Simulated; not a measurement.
Reactions of C2H6B2O (`BC(=C)BO`).

Computed with an electronic-structure code on PBE0-D4/def2-TZVP structures; ΔE is electronic, products minus reactants. CBS: MP2 limit from def2 TZ/QZ plus the TZ coupled-cluster correction, frozen cores. This one scheme is used for every species. DFT in def2-TZVPP. B3LYP here is the variant with VWN-RPA as its local correlation; programs differ in this. One conformer a species, not always the lowest.

| reaction | CCSD(T)/CBS(def2) (kJ/mol) |
| --- | --- |
| `BC(=C)BO` + H₂S → `BC(=C)S` + `BO` | 56 |
| `BC(=C)BO` + `[SiH3][SiH2]CCl` → `OBCCl` + `BC(=C)[SiH2][SiH3]` | -8 |
| `BC(=C)BO` + `CS[SiH3]` → `OBCS[SiH3]` + `BC=C` | ? |
| `BC(=C)BO` + CH₃NH₂ → `CNBO` + `BC=C` | -103 |
| `BC(=C)BO` + `CC(=N)S` → `CC(=N)SBO` + `BC=C` | -47 |
| `BC(=C)BO` + `C=C(N)S` → `C=C(N)SBO` + `BC=C` | ? |
| `BC(=C)BO` + `NCF` → `BC(=C)NCF` + `BO` | ? |
| `BC(=C)BO` + `C[SiH](O)S` → `C[SiH](O)BO` + `BC(=C)S` | 163 |
| `BC(=C)BO` + `OBF` → `OBOBF` + `BC=C` | -90 |
| `BC(=C)BO` + `O[Si](O)(O)[O][AlH2]` → `BO[Si](O)(O)O` + `C=[C]([AlH2])BO` | 56 |

Task: Fill in the missing values. (Best estimate.)

Result: The calculation gave: `BC(=C)BO` + `CS[SiH3]` → `OBCS[SiH3]` + `BC=C`: +13.1 kJ/mol; `BC(=C)BO` + `C=C(N)S` → `C=C(N)SBO` + `BC=C`: -74.5 kJ/mol; `BC(=C)BO` + `NCF` → `BC(=C)NCF` + `BO`: +57.6 kJ/mol.

Largest T1 diagnostic: 0.014, for `CC(=N)SBO`.

Wall times of runs on species here (3 to 14 atoms): PBE0-D4/def2-TZVPP single point (25 runs), 0.25 to 7 s each; PBE0-D4/def2-TZVP vibrational analysis (21 runs), 2.9 s to 6 min each. They ran on 2 to 4 threads of various AMD EPYC, Arm Neoverse and Intel Xeon processors (where recorded). Some hosts were shared with other jobs. The program was a development build.
